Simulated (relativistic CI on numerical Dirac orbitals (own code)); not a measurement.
## Level scheme of Bh⁶⁶⁺

Method of calculation: Dirac-Coulomb-Breit CI, KLI orbitals optimised for each configuration, a model potential for QED, unscaled Slater integrals (own radial code, finite nucleus).

Configurations in the expansion (outside the closed core [Ar] 3d10): 4s2.4p6.4d5, 4s2.4p6.4d4.4f, 4s2.4p5.4d6, 4s.4p6.4d5.4f, 4p6.4d7, 4p5.4d8, 4s2.4p6.4d3.5s2, 4s2.4p6.4d2.4f.5s2, 4s.4p6.4d3.4f.5s2. Double excitations out of closed p, d and f shells are left out; levels of such configurations are missing from the list, as are those of other unlisted configurations, and high levels can miss mixing partners.

The lowest level is 4s2.4p6.4d5 2D_5/2, with 28 % of that term; Hund's rules for 4s2.4p6.4d5 give 6S with J = 5/2, of which the calculation keeps J, while another term leads.

```
No.   Configuration  Term     J   E (eV)    %  Lifetime (s)      jj configuration (%)
  1     4s2.4p6.4d5    2D   5/2    0.000   28                             4d5/2 (100)
  2     4s2.4p6.4d5    6S   5/2  114.830   28      4.47e-08      4d3/2^3 4d5/2^2 (99)
  3     4s2.4p6.4d5    4G   7/2  122.595   29      1.04e-07     4d3/2^3 4d5/2^2 (100)
  4     4s2.4p6.4d5    2H  11/2  123.870   48                   4d3/2^3 4d5/2^2 (100)
  5     4s2.4p6.4d5    4D   3/2  123.992   37      5.12e-08     4d3/2^3 4d5/2^2 (100)
  6     4s2.4p6.4d5    2G   9/2  127.781   38      4.91e-05     4d3/2^3 4d5/2^2 (100)
  7     4s2.4p6.4d5    2D   5/2  130.741   42      3.98e-06      4d3/2^3 4d5/2^2 (99)
  8     4s2.4p6.4d5    2F   7/2  133.371   40      2.53e-06     4d3/2^3 4d5/2^2 (100)
  9     4s2.4p6.4d5    2S   1/2  134.430   38      1.42e-05      4d3/2^3 4d5/2^2 (99)
 10     4s2.4p6.4d5    2D   3/2  146.866   68      9.85e-07      4d3/2^3 4d5/2^2 (99)
 11     4s2.4p6.4d5    6S   5/2  236.389   40      2.48e-08      4d3/2^2 4d5/2^3 (99)
 12     4s2.4p6.4d5    4D   7/2  243.012   52      4.19e-08     4d3/2^2 4d5/2^3 (100)
 13     4s2.4p6.4d5    4G  11/2  243.540   52      6.28e-08     4d3/2^2 4d5/2^3 (100)
 14     4s2.4p6.4d5    4G   9/2  244.810   66      6.26e-08     4d3/2^2 4d5/2^3 (100)
 15     4s2.4p6.4d5    2I  13/2  247.459  100      3.25e-07     4d3/2^2 4d5/2^3 (100)
 16     4s2.4p6.4d5    4D   1/2  248.124   80      3.34e-08     4d3/2^2 4d5/2^3 (100)
 17     4s2.4p6.4d5    4P   3/2  249.244   54      2.74e-08     4d3/2^2 4d5/2^3 (100)
 18     4s2.4p6.4d5    2F   5/2  249.849   42      4.67e-08     4d3/2^2 4d5/2^3 (100)
 19     4s2.4p6.4d5    2H   9/2  253.744   53      4.45e-08     4d3/2^2 4d5/2^3 (100)
 20     4s2.4p6.4d5    2G   7/2  255.494   61      1.33e-07     4d3/2^2 4d5/2^3 (100)
 21     4s2.4p6.4d5    4F   5/2  256.523   66      3.91e-08     4d3/2^2 4d5/2^3 (100)
 22     4s2.4p6.4d5    2D   3/2  256.692   81      1.03e-07      4d3/2^2 4d5/2^3 (99)
 23     4s2.4p6.4d5    4P   1/2  261.200   52      5.86e-08      4d3/2^2 4d5/2^3 (98)
 24     4s2.4p6.4d5    2G   7/2  261.529   50      8.50e-08     4d3/2^2 4d5/2^3 (100)
 25     4s2.4p6.4d5    2G   9/2  267.542   82      1.58e-07     4d3/2^2 4d5/2^3 (100)
 26     4s2.4p6.4d5    2P   3/2  277.523   74      1.52e-07     4d3/2^2 4d5/2^3 (100)
 27     4s2.4p6.4d5    2D   5/2  280.988   83      1.05e-07      4d3/2^2 4d5/2^3 (99)
 28  4s2.4p6.4d4.4f   4G°   5/2  339.454   29      7.84e-11        4d3/2^4 4f5/2 (99)
 29     4s2.4p6.4d5    4P   5/2  366.198   32      1.81e-08        4d3/2 4d5/2^4 (99)
 30     4s2.4p6.4d5    2F   7/2  373.146   28      2.59e-08       4d3/2 4d5/2^4 (100)
 31     4s2.4p6.4d5    2H  11/2  374.451   52      3.46e-08       4d3/2 4d5/2^4 (100)
 32     4s2.4p6.4d5    4D   3/2  374.833   33      2.09e-08       4d3/2 4d5/2^4 (100)
 33     4s2.4p6.4d5    2G   9/2  378.835   46      3.62e-08       4d3/2 4d5/2^4 (100)
 34     4s2.4p6.4d5    2D   5/2  382.126   53      3.43e-08        4d3/2 4d5/2^4 (99)
 35     4s2.4p6.4d5    2G   7/2  384.332   46      3.58e-08       4d3/2 4d5/2^4 (100)
 36  4s2.4p6.4d4.4f   2F°   7/2  386.807   17      4.28e-12        4d3/2^4 4f7/2 (88)
 37     4s2.4p6.4d5    2S   1/2  387.864   40      3.57e-08        4d3/2 4d5/2^4 (99)
 38     4s2.4p6.4d5    2D   3/2  399.706   73      3.14e-08        4d3/2 4d5/2^4 (99)
 39     4s2.4p5.4d6   4G°  11/2  413.653   44      2.93e-11      4p3/2^3 4d5/2^2 (98)
 40     4s2.4p5.4d6   2D°   5/2  418.883   32      2.62e-11      4p3/2^3 4d5/2^2 (97)
 41     4s2.4p5.4d6   4F°   9/2  421.819   39      2.61e-11      4p3/2^3 4d5/2^2 (98)
 42     4s2.4p5.4d6   4D°   7/2  423.512   32      2.72e-12      4p3/2^3 4d5/2^2 (86)
 43     4s2.4p5.4d6   2P°   1/2  428.681   42      2.62e-11      4p3/2^3 4d5/2^2 (97)
 44     4s2.4p5.4d6   2D°   5/2  436.330   18      1.39e-12      4p3/2^3 4d5/2^2 (62)
 45     4s2.4p5.4d6   4D°   7/2  436.382   28      2.99e-12      4p3/2^3 4d5/2^2 (87)
 46     4s2.4p5.4d6   2P°   3/2  439.266   19      1.42e-12      4p3/2^3 4d5/2^2 (71)
 47     4s2.4p5.4d6   2P°   3/2  444.037   36      2.39e-11      4p3/2^3 4d5/2^2 (97)
 48  4s2.4p6.4d4.4f   6H°   5/2  455.455   24      1.64e-11  4d3/2^3 4d5/2 4f5/2 (96)
 49  4s2.4p6.4d4.4f   4G°   7/2  457.132   25      7.40e-11  4d3/2^3 4d5/2 4f5/2 (98)
 50  4s2.4p6.4d4.4f   4F°   3/2  457.818   39      9.45e-11  4d3/2^3 4d5/2 4f5/2 (99)
 51  4s2.4p6.4d4.4f   2I°  11/2  458.634   29      7.69e-11  4d3/2^3 4d5/2 4f5/2 (99)
 52  4s2.4p6.4d4.4f   4I°   9/2  461.290   26      6.60e-11  4d3/2^3 4d5/2 4f5/2 (99)
 53  4s2.4p6.4d4.4f   2G°   7/2  464.643   24      4.68e-11  4d3/2^3 4d5/2 4f5/2 (98)
 54  4s2.4p6.4d4.4f   2F°   5/2  465.126   29      1.63e-10  4d3/2^3 4d5/2 4f5/2 (98)
 55  4s2.4p6.4d4.4f   2K°  13/2  465.323   29      3.57e-09  4d3/2^3 4d5/2 4f5/2 (98)
 56  4s2.4p6.4d4.4f   2H°   9/2  465.768   28      9.09e-11  4d3/2^3 4d5/2 4f5/2 (98)
 57  4s2.4p6.4d4.4f   2D°   3/2  468.773   24      2.96e-11  4d3/2^3 4d5/2 4f5/2 (98)
 58  4s2.4p6.4d4.4f   4P°   1/2  470.354   29      4.13e-10  4d3/2^3 4d5/2 4f5/2 (97)
 59  4s2.4p6.4d4.4f   2G°   7/2  472.535   24      4.21e-11  4d3/2^3 4d5/2 4f5/2 (98)
 60  4s2.4p6.4d4.4f   2H°   9/2  476.064   24      2.87e-10  4d3/2^3 4d5/2 4f5/2 (96)
 61  4s2.4p6.4d4.4f   4G°   5/2  478.454   27      4.91e-11  4d3/2^3 4d5/2 4f5/2 (97)
 62  4s2.4p6.4d4.4f   2I°  11/2  479.306   25      1.46e-09  4d3/2^3 4d5/2 4f5/2 (96)
 63  4s2.4p6.4d4.4f   4F°   3/2  480.338   33      5.52e-10  4d3/2^3 4d5/2 4f5/2 (97)
 64  4s2.4p6.4d4.4f   4D°   1/2  481.452   46      5.35e-11  4d3/2^3 4d5/2 4f5/2 (97)
 65  4s2.4p6.4d4.4f   4F°   9/2  496.207   23      7.68e-11  4d3/2^3 4d5/2 4f7/2 (98)
 66  4s2.4p6.4d4.4f   2D°   5/2  501.255   18      7.50e-12  4d3/2^3 4d5/2 4f7/2 (91)
 67     4s2.4p6.4d5    2D   5/2  501.825   33      1.67e-08             4d5/2^5 (100)
 68  4s2.4p6.4d4.4f   4D°   7/2  502.471   21      7.04e-12  4d3/2^3 4d5/2 4f7/2 (93)
 69  4s2.4p6.4d4.4f   2K°  15/2  505.546   30      1.87e-08  4d3/2^3 4d5/2 4f7/2 (98)
 70  4s2.4p6.4d4.4f   2H°  11/2  506.386   28      9.82e-12  4d3/2^3 4d5/2 4f7/2 (95)
```

Energies count from the lowest computed level; ° marks odd parity; lifetimes are radiative, by E1, M1, E2, M2, E3 decay to levels of this space only; some are left blank where a channel outside the calculation adds to the decay or the decay crosses a small, uncertain gap. Filled j subshells are mostly left out of the jj labels.

The mean weight of the leading LS term, summed over parents, in these 70 levels is 41 %, and that of the leading jj configuration (from the same eigenvectors) 97 %, so jj coupling describes them better and the LS labels are nominal.

At this charge energies of transitions that change n are usually good to better than 1 %, and those within a shell (Δn = 0) to a few per cent.

LS names give the leading component of a level, which can be under half, so a name can repeat, a term be missing and a line seem to break the LS rules.

Cost: the run behind this needed 1.6 s of wall time on one thread of AMD EPYC 7R43 (Zen 3). The host was shared with other jobs.
